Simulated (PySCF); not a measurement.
F2GaH3OS, neutral, multiplicity 1. Atoms are numbered in the order given.

```xyz
8

Ga     0.4314     0.1905    -0.2134
F      1.0416     1.5496     0.7431
F      1.1376    -1.4090     0.1279
O     -0.2193     0.4454    -1.8763
H     -0.1800     1.3909    -2.1123
S     -1.7361    -0.5944     0.9513
H     -2.2293    -0.8425    -0.2973
H     -1.0433    -1.7732     0.9764
```

Coordinates come from a PBE-D3(BJ)/def2-SVP optimisation. The structure was generated by enumeration; whether it is a known compound was not checked. One conformer was computed; it need not be the lowest.

Computed with PySCF with PBE-D3(BJ)/def2-SVP.

Frequencies are harmonic and unscaled.

```json
[
 {"mode": "1", "ν (cm⁻¹)": "52", "IR (km/mol)": "2.3", "moving atoms (share of kinetic energy)": "O 38 %, H 22 %, F 18 %, S 15 %, Ga 8 %"},
 {"mode": "2", "ν (cm⁻¹)": "97", "IR (km/mol)": "4.8", "moving atoms (share of kinetic energy)": "F 63 %, S 21 %, Ga 9 %"},
 {"mode": "3", "ν (cm⁻¹)": "145", "IR (km/mol)": "3.7", "moving atoms (share of kinetic energy)": "H 47 %, F 33 %, O 10 %"},
 {"mode": "4", "ν (cm⁻¹)": "158", "IR (km/mol)": "22.7", "moving atoms (share of kinetic energy)": "O 44 %, F 30 %, Ga 12 %, H 12 %"},
 {"mode": "5", "ν (cm⁻¹)": "180", "IR (km/mol)": "4.0", "moving atoms (share of kinetic energy)": "S 56 %, H 19 %, Ga 14 %, F 8 %"},
 {"mode": "6", "ν (cm⁻¹)": "190", "IR (km/mol)": "34.7", "moving atoms (share of kinetic energy)": "F 45 %, H 31 %, Ga 11 %, S 9 %"},
 {"mode": "7", "ν (cm⁻¹)": "206", "IR (km/mol)": "61.6", "moving atoms (share of kinetic energy)": "F 41 %, Ga 34 %, O 16 %, H 9 %"},
 {"mode": "8", "ν (cm⁻¹)": "239", "IR (km/mol)": "96.8", "moving atoms (share of kinetic energy)": "H 75 %, Ga 9 %"},
 {"mode": "9", "ν (cm⁻¹)": "413", "IR (km/mol)": "79.2", "moving atoms (share of kinetic energy)": "H 86 %"},
 {"mode": "10", "ν (cm⁻¹)": "453", "IR (km/mol)": "6.1", "moving atoms (share of kinetic energy)": "H 92 %"},
 {"mode": "11", "ν (cm⁻¹)": "613", "IR (km/mol)": "17.9", "moving atoms (share of kinetic energy)": "F 67 %, O 31 %"},
 {"mode": "12", "ν (cm⁻¹)": "688", "IR (km/mol)": "70.6", "moving atoms (share of kinetic energy)": "F 56 %, Ga 26 %, O 16 %"},
 {"mode": "13", "ν (cm⁻¹)": "701", "IR (km/mol)": "77.8", "moving atoms (share of kinetic energy)": "O 36 %, F 36 %, Ga 28 %"},
 {"mode": "14", "ν (cm⁻¹)": "836", "IR (km/mol)": "74.4", "moving atoms (share of kinetic energy)": "H 91 %"},
 {"mode": "15", "ν (cm⁻¹)": "1144", "IR (km/mol)": "0.1", "moving atoms (share of kinetic energy)": "H 97 %"},
 {"mode": "16", "ν (cm⁻¹)": "2583", "IR (km/mol)": "19.6", "moving atoms (share of kinetic energy)": "H 97 %"},
 {"mode": "17", "ν (cm⁻¹)": "2614", "IR (km/mol)": "13.8", "moving atoms (share of kinetic energy)": "H 97 %"},
 {"mode": "18", "ν (cm⁻¹)": "3732", "IR (km/mol)": "54.2", "moving atoms (share of kinetic energy)": "H 94 %"}
]
```
